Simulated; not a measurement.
The numbers below are computed, except where a source is named.
Species: Au+. Configuration: [Xe] 4f14 5d10.

Level of theory: scalar-relativistic Kohn-Sham, MS2 meta-GGA, spin-polarised, spherical densities, finite nucleus; meta-GGA in the generalised Kohn-Sham scheme; Fermi nuclear charge, rms radius 5.4371 fm (a radial shooting solver on a logarithmic mesh with Libxc functionals).

Energy parts (eV):
| part | energy |
|---|---|
| total | -517200.31 |
| kinetic | 578401.60 |
| electron-nucleus | -1286095.15 |
| Hartree | 200312.09 |
| exchange-correlation | -9818.85 |

Orbitals (lengths in bohr, moments of r in powers of bohr; <r^-3> diverges for s and p1/2):
orbital  occ.  eigenvalue (eV)  <r^-3>   <1/r>      <r>
1s          2        -80805.67       -   95.73  0.01686
2s          2        -14274.40       -   22.46  0.07109
2p          6        -12337.62   25470   19.97  0.06424
3s          2        -3380.842       -   8.329   0.1837
3p          6        -2817.294    5825   7.594   0.1850
3d         10        -2215.750   723.1   7.143   0.1677
4s          2        -743.4989       -   3.563   0.4068
4p          6        -558.3380    1397   3.220   0.4331
4d         10        -335.7484   152.1   2.886   0.4581
5s          2        -117.1594       -   1.449   0.9304
4f         14         -89.5242   29.34   2.461   0.4988
5p          6         -68.7270   230.3   1.230    1.075
5d         10         -15.3207   13.27  0.8404    1.571
6s          0         -12.9782       -  0.4772    2.646
6p          0          -6.4802   13.89  0.3401    3.654

The highest occupied level is 5d at -15.321 eV. For comparison, the ionisation energy in NIST's Atomic Spectra Database is 20.20 eV (measured). In exact Kohn-Sham theory the highest level is minus the ionisation energy, but local and semilocal functionals leave it too shallow, through self-interaction and a potential that decays too fast; potentials with the right tail come closer. The electron density at the nucleus is 2.301e+06 e/bohr^3 (large components only). The density falls to 0.001 e/bohr^3 at r = 3.77 bohr.

Run time: the calculation behind this took 0.26 s of wall time on one thread (processor not recorded).
